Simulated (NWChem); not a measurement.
```csv
,SMILES,formula,geometry optimised at
A,N#CC[SiH2]O,C2H5NOSi,B3LYP/6-31G* (spherical d)
B,C=C[SiH](F)Cl,C2H4ClFSi,PBE0/def2-SVP
C,O=C/N=C/[SiH3],C2H5NOSi,B3LYP/6-31G* (spherical d)
D,[SiH2](C(F)=C)Cl,C2H4ClFSi,PBE0/def2-SVP
```

### Question
Rank by dipole moment, lowest first, as NWChem gives it at PBE0/def2-TZVP. Flexible species stand in one conformer each, which need not be the lowest.

### Answer
D (0.30 D), B (2.48 D), C (4.12 D), A (4.61 D)
